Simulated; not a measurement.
An input meant for cis-HfF2(guanMe)2 (C10H24F2HfN6) (charge 0, triplet).

```yaml
crystal:
  periodic: [false, false, false]
  atoms:
    - {symbol: Hf, position_ang: [1.322193, -0.001804, 1.320370]}
    - {symbol: F, position_ang: [1.315556, -0.655032, 3.155077]}
    - {symbol: F, position_ang: [3.158303, 0.647668, 1.315142]}
    - {symbol: N, position_ang: [-0.892242, 0.444294, 1.199732]}
    - {symbol: C, position_ang: [-2.035045, -0.225377, 0.627002]}
    - {symbol: C, position_ang: [-0.700175, 1.764636, 1.100239]}
    - {symbol: N, position_ang: [-1.720829, 2.678118, 0.970007]}
    - {symbol: C, position_ang: [-3.005808, 2.472508, 1.605003]}
    - {symbol: C, position_ang: [-1.557319, 3.907471, 0.224139]}
    - {symbol: N, position_ang: [0.603735, 2.095741, 1.135908]}
    - {symbol: C, position_ang: [1.096493, 3.377093, 1.591480]}
    - {symbol: H, position_ang: [-2.506085, 0.363072, -0.184649]}
    - {symbol: H, position_ang: [-2.822075, -0.457902, 1.369844]}
    - {symbol: H, position_ang: [-1.711541, -1.190914, 0.200517]}
    - {symbol: H, position_ang: [-2.940324, 1.634927, 2.310940]}
    - {symbol: H, position_ang: [-3.284221, 3.377509, 2.176325]}
    - {symbol: H, position_ang: [-3.815513, 2.265670, 0.878938]}
    - {symbol: H, position_ang: [-0.652139, 3.851114, -0.393266]}
    - {symbol: H, position_ang: [-1.489493, 4.800451, 0.874228]}
    - {symbol: H, position_ang: [-2.421803, 4.044283, -0.451083]}
    - {symbol: H, position_ang: [2.074343, 3.231436, 2.075605]}
    - {symbol: H, position_ang: [1.256724, 4.098690, 0.769150]}
    - {symbol: H, position_ang: [0.417892, 3.849523, 2.325995]}
    - {symbol: N, position_ang: [1.128431, -2.097911, 0.599517]}
    - {symbol: C, position_ang: [1.573679, -3.382729, 1.092456]}
    - {symbol: C, position_ang: [1.097900, -1.765312, -0.704017]}
    - {symbol: N, position_ang: [0.964191, -2.676816, -1.726032]}
    - {symbol: C, position_ang: [0.210133, -3.901542, -1.565669]}
    - {symbol: C, position_ang: [1.603879, -2.474050, -3.009144]}
    - {symbol: N, position_ang: [1.205903, -0.445324, -0.894574]}
    - {symbol: C, position_ang: [0.639620, 0.228983, -2.037931]}
    - {symbol: H, position_ang: [2.306068, -3.860194, 0.415080]}
    - {symbol: H, position_ang: [0.745806, -4.098410, 1.250726]}
    - {symbol: H, position_ang: [2.056848, -3.241070, 2.071357]}
    - {symbol: H, position_ang: [-0.409026, -3.842302, -0.661864]}
    - {symbol: H, position_ang: [-0.463970, -4.033063, -2.431864]}
    - {symbol: H, position_ang: [0.854347, -4.798745, -1.497377]}
    - {symbol: H, position_ang: [2.314511, -1.640666, -2.941133]}
    - {symbol: H, position_ang: [0.881201, -2.262374, -3.820644]}
    - {symbol: H, position_ang: [2.170662, -3.382177, -3.286721]}
    - {symbol: H, position_ang: [0.218883, 1.197013, -1.714433]}
    - {symbol: H, position_ang: [1.385355, 0.457233, -2.823476]}
    - {symbol: H, position_ang: [-0.175026, -0.353730, -2.510908]}
basis:
  gaussian: {orbitals: def2-SVP, final_grid: {core_spheres: 1, valence_spheres: 1, degree: 1}}
magnetization: {spin_polarized: true, initial_magnetization: 2}
hamiltonian: {xc: {name: PBE}}
scf: {lower_state_search: off}
```

```sh
$ dft run in.yaml --threads 2 --pin off --events-out ev --progress --plain --max-ram 32768MiB --backend cuda --devices 0, --max-vram 18GiB
```

Shortened log:

```
Functional definition: PBE
4614 factors; their error is unknown
mean field evaluation 1: about -26357.8508 eV, gradient 9.1e1 eV
mean field evaluation 2: about -26218.7051 eV, gradient 1.8e2 eV
mean field evaluation 4: about -26385.1203 eV, gradient 4.5e1 eV
mean field evaluation 8: about -26397.5863 eV, gradient 5.1e0 eV
mean field evaluation 16: about -26400.5732 eV, gradient 5.4e1 eV
mean field evaluation 32: about -26424.4755 eV, gradient 5.7e-1 eV
mean field -26424.48644900 eV, -971.0819658405 hartree, gradient 2.6e-6 eV, S^2 5.063263; 0 other end points of the search recorded, 0 dependent functions left out
reference -26424.48675462 eV, -971.0819770717 hartree; 79, 77 occupied and 325, 327 virtual orbitals, 4614 factors
Total energy: -26424.48675462 eV, -971.0819770717 hartree
Checks for a lower state left out: stability, starts, cluster_reference, orbital_swaps, neighbouring_geometries, increment
```

(1) Something in this input is off. What?

## Answers

(1) The integration grid is far too coarse. The run converged. The result belongs to that input, not to the species as meant. The charge 0 triplet is spin-contaminated (final ⟨S²⟩ up to 5.06, 2.00 for a pure state).

Timing: the calculation behind this (43 atoms in its input) took 18 s of wall time on one NVIDIA H100 GPU, with 2 threads of AMD EPYC 7R13. The host and GPU were shared with other jobs. The program was a development build.
